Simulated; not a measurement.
Molecular dynamics of Li

input.yaml

```yaml
accuracy: low
crystal:
  lattice:
    - [6.98, 0.0, 0.0]
    - [0.0, 6.98, 0.0]
    - [0.0, 0.0, 6.98]
  atoms:
    - { symbol: Li, position: [0.0141485, 0.0008822, -0.00613875] }
    - { symbol: Li, position: [0.48758351, 0.02036172, 0.00215311] }
    - { symbol: Li, position: [0.04203922, 0.38802654, 0.07549521] }
    - { symbol: Li, position: [0.01951296, -0.00592353, 0.48239653] }
    - { symbol: Li, position: [0.29907453, 0.26778612, 0.28816615] }
    - { symbol: Li, position: [0.52207198, 0.4968053, -0.01147905] }
    - { symbol: Li, position: [0.46151666, -0.01661425, 0.45766271] }
    - { symbol: Li, position: [0.73970417, 0.23146031, 0.26944135] }
    - { symbol: Li, position: [0.00044094, 0.51767732, 0.48442487] }
    - { symbol: Li, position: [0.24808181, 0.72804727, 0.21355171] }
    - { symbol: Li, position: [0.25622649, 0.26208118, 0.73266292] }
    - { symbol: Li, position: [0.53015241, 0.52296278, 0.50299936] }
    - { symbol: Li, position: [0.75470357, 0.75474635, 0.22928161] }
    - { symbol: Li, position: [0.75669804, 0.24856867, 0.73101969] }
    - { symbol: Li, position: [0.26673255, 0.74393627, 0.74676679] }
    - { symbol: Li, position: [0.69156179, 0.84845914, 0.69887655] }
    - { symbol: Li, position: [-0.09465951, 0.62211122, 0.86019125] }
basis:
  ecutwfc: 420.0
kpoints:
  mp_grid: { grid: [3, 3, 3] }
hamiltonian:
  xc: pbe
scf:
  occupations: { method: fermi_dirac, width: 0.1 }
  lower_state_search: "off"
md:
  timestep: 1
  n_steps: 260
  ensemble: nve
  temperature: 1800.0
  initial_velocities: maxwell_boltzmann
  seed: 784916
```

Command:

```bash
$ dft run input.yaml --threads 2 --pin off --max-ram 5120MiB --backend cpu --events-out ev --progress --plain --runs-dir out
```

It starts from a partly relaxed structure (largest force component 0.06 eV/Å).

Output, in part (step lines):

```
md step     0: t =     0.00 fs  T =  1800.0 K  F+E_penalty+E_count = -3479.16638230 eV  E_kin = 3.722688 eV  conserved = -3475.44369433 eV  (8 SCF iters)
md step     1: t =     1.00 fs  T =  1796.1 K  F+E_penalty+E_count = -3479.15840779 eV  E_kin = 3.714707 eV  conserved = -3475.44370038 eV  (6 SCF iters)
md step     2: t =     2.00 fs  T =  1786.0 K  F+E_penalty+E_count = -3479.13747613 eV  E_kin = 3.693776 eV  conserved = -3475.44370019 eV  (6 SCF iters)
md step     3: t =     3.00 fs  T =  1769.7 K  F+E_penalty+E_count = -3479.10363433 eV  E_kin = 3.659941 eV  conserved = -3475.44369330 eV  (6 SCF iters)
md step     4: t =     4.00 fs  T =  1747.1 K  F+E_penalty+E_count = -3479.05704178 eV  E_kin = 3.613363 eV  conserved = -3475.44367913 eV  (6 SCF iters)
md step     5: t =     5.00 fs  T =  1718.6 K  F+E_penalty+E_count = -3478.99797781 eV  E_kin = 3.554321 eV  conserved = -3475.44365681 eV  (3 SCF iters)
md step     6: t =     6.00 fs  T =  1684.2 K  F+E_penalty+E_count = -3478.92685030 eV  E_kin = 3.483224 eV  conserved = -3475.44362621 eV  (4 SCF iters)
md step     7: t =     7.00 fs  T =  1644.3 K  F+E_penalty+E_count = -3478.84420424 eV  E_kin = 3.400617 eV  conserved = -3475.44358688 eV  (2 SCF iters)
[... lines left out ...]
md step   259: t =   259.00 fs  T =   725.0 K  F+E_penalty+E_count = -3476.94205904 eV  E_kin = 1.499375 eV  conserved = -3475.44268356 eV  (2 SCF iters)
md step   260: t =   260.00 fs  T =   720.7 K  F+E_penalty+E_count = -3476.93313233 eV  E_kin = 1.490479 eV  conserved = -3475.44265352 eV  (6 SCF iters)
```

The steps, from the saved trajectory:

| time (fs) | T (K) | potential energy less start (eV) | conserved less start (meV/atom) |
| --- | --- | --- | --- |
| 0 | 1800 | 0.000 | 0.00 |
| 8 | 1599 | 0.416 | 0.01 |
| 16 | 1113 | 1.421 | 0.05 |
| 24 | 671 | 2.337 | 0.09 |
| 32 | 547 | 2.594 | 0.08 |
| 40 | 663 | 2.353 | 0.05 |
| 48 | 797 | 2.075 | 0.03 |
| 56 | 842 | 1.982 | 0.04 |
| 64 | 848 | 1.970 | 0.06 |
| 72 | 919 | 1.823 | 0.05 |
| 80 | 1044 | 1.565 | 0.03 |
| 88 | 1087 | 1.476 | 0.03 |
| 96 | 1004 | 1.648 | 0.04 |
| 104 | 897 | 1.868 | 0.05 |
| 112 | 859 | 1.946 | 0.05 |
| 120 | 888 | 1.886 | 0.04 |
| 128 | 864 | 1.937 | 0.03 |
| 136 | 775 | 2.120 | 0.05 |
| 144 | 755 | 2.163 | 0.06 |
| 152 | 873 | 1.918 | 0.05 |
| 160 | 1060 | 1.531 | 0.02 |
| 168 | 1124 | 1.399 | 0.02 |
| 176 | 1052 | 1.548 | 0.04 |
| 184 | 995 | 1.665 | 0.05 |
| 192 | 1006 | 1.643 | 0.03 |
| 200 | 988 | 1.681 | 0.02 |
| 208 | 874 | 1.915 | 0.03 |
| 216 | 736 | 2.202 | 0.05 |
| 224 | 692 | 2.293 | 0.05 |
| 232 | 770 | 2.131 | 0.04 |
| 240 | 880 | 1.904 | 0.02 |
| 248 | 876 | 1.911 | 0.02 |
| 256 | 755 | 2.162 | 0.05 |

The run went to its last step. The conserved energy stayed within 0.091 meV per atom of its start (net change 0.061 meV per atom), so the integration is sound. Over the second half the temperature averaged 0.49 of the 1800 K drawn at the start: a run that starts near a minimum puts about half its kinetic energy into the potential. A run of 0.26 ps of so small a system gives no equilibrium averages. Limits of this set-up: coarse k mesh, a small cell, in which the defect meets its images, low accuracy level.

Mean squared displacements from the first frame to the last, about the centre of mass: Li 1.56 Å².

Last frame:

```xyz
17
Lattice="6.9800 0.0000 0.0000 0.0000 6.9800 0.0000 0.0000 0.0000 6.9800" Properties=species:S:1:pos:R:3
Li -0.289 -0.401 0.193
Li 3.630 0.726 -0.904
Li 1.539 1.392 1.504
Li -0.394 -0.030 3.284
Li 1.682 2.952 4.012
Li 3.273 3.546 -1.321
Li 3.017 0.196 3.252
Li 5.784 2.274 0.694
Li -0.838 4.289 2.424
Li 1.959 5.057 2.123
Li 0.911 0.982 5.832
Li 3.894 3.030 3.187
Li 4.129 5.897 1.331
Li 5.785 1.773 4.867
Li 1.928 5.739 4.870
Li 5.406 5.223 4.859
Li 0.434 3.640 6.963
```

Run time: 22 min on 2 threads of Arm Neoverse V1 (shared host), peak memory 0.62 GiB.
